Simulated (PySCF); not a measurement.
# NoF₂: from structure and modes to constants

All numbers come from PBE0/[No Stuttgart RSC 1997 with ECP60, F def2-SVP], scalar-relativistic core potentials, density fitting, no spin–orbit coupling, PySCF.

The singlet minimum has C2v symmetry. Masses (u): No 259.10102, F 18.99840.

```xyz
3
charge 0 multiplicity 1, angstrom
No    0.0000    0.0000   -0.1359
F     1.6995    0.0000    1.0108
F    -1.6995    0.0000    1.0108
```

Harmonic wavenumbers (cm⁻¹): 123.3 (a1, ×1), 516.3 (b2, ×1), 528.6 (a1, ×1).

(1) Find the principal moments of inertia and the rotational constants. What kind of rotor is it?

(2) What is the harmonic zero-point energy?

(3) Give the standard entropy (298.15 K, 1 bar) by its translational, rotational, vibrational and spin parts, and Cp.

Results:

(1) About the centre of mass I = 43.571, 109.75, 153.32 u Å². With B = 16.8576/I this gives 0.3869, 0.1536, 0.11 cm⁻¹. The molecule is an asymmetric top with κ = -0.68.

(2) Half the sum of all 3 wavenumbers, 1168/2 = 584 cm⁻¹, which is 7.0 kJ/mol (1 cm⁻¹ = 0.0119627 kJ/mol).

(3) Sackur–Tetrode with M = 297.10 u gives 179.9; rotation with symmetry number 2 gives 98.9; vibration 17.8; spin R ln 1 = 0.0. The total is 296.6 J/(mol K), and Cp = 4 R + 18.1 = 51.4 J/(mol K).

This need not be the most stable arrangement of these atoms. No spin–orbit coupling is included, which matters more the heavier the element.

The PySCF run behind this (3 atoms in its input) needed 31 s (wall time) on 4 threads (processor not recorded).
